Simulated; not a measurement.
Q: The mean radii <r> (bohr) of the occupied orbitals of an atom or ion are listed with their occupations. All-electron calculation, scalar-relativistic Kohn-Sham, PBE, spin-polarised, spherical densities, finite nucleus; Fermi nuclear charge, rms radius of each element as measured or else 0.836 A^(1/3) + 0.57 fm. Program: a radial shooting solver on a logarithmic mesh with Libxc functionals.

| orbital | occ. | <r> |
|---|---|---|
| 1s up | 1 | 0.009469 |
| 1s down | 1 | 0.009469 |
| 2s up | 1 | 0.03979 |
| 2s down | 1 | 0.03979 |
| 2p up | 3 | 0.04059 |
| 2p down | 3 | 0.04059 |
| 3s up | 1 | 0.1042 |
| 3s down | 1 | 0.1042 |
| 3p up | 3 | 0.1145 |
| 3p down | 3 | 0.1145 |
| 3d up | 5 | 0.1059 |
| 3d down | 5 | 0.1059 |
| 4s up | 1 | 0.2221 |
| 4s down | 1 | 0.2221 |
| 4p up | 3 | 0.2511 |
| 4p down | 3 | 0.2511 |
| 4d up | 5 | 0.2595 |
| 4d down | 5 | 0.2595 |
| 4f up | 7 | 0.2458 |
| 4f down | 7 | 0.2458 |
| 5s up | 1 | 0.4371 |
| 5s down | 1 | 0.4371 |
| 5p up | 3 | 0.5083 |
| 5p down | 3 | 0.5083 |
| 5d up | 5 | 0.5719 |
| 5d down | 5 | 0.5719 |
| 6s up | 1 | 0.8827 |
| 6s down | 1 | 0.8828 |
| 5f up | 7 | 0.6724 |
| 5f down | 7 | 0.6724 |
| 6p up | 3 | 1.106 |
| 6p down | 3 | 1.105 |
| 6d up | 5 | 1.552 |
| 6d down | 5 | 1.537 |
| 7s up | 1 | 2.181 |
| 7s down | 1 | 2.152 |
| 7p up | 2 | 3.557 |

Name the element and its charge. Open shells, if any, are filled with parallel spins first.

A: Z = 114, flerovium, charge 0: Fl in [Rn] 5f14 6d10 7s2 7p2. The 1s radius gives Z: for a bare nucleus <r> = (2 gamma + 1)/(2Z) with gamma = sqrt(1 - (Z/c)^2), 0.009254 bohr for Z = 114, and screening makes it slightly larger (0.009469 here). The occupations add up to 114, and the charge is Z minus that.

Run time: the run behind this took 0.53 s (wall time) on one thread (processor not recorded).
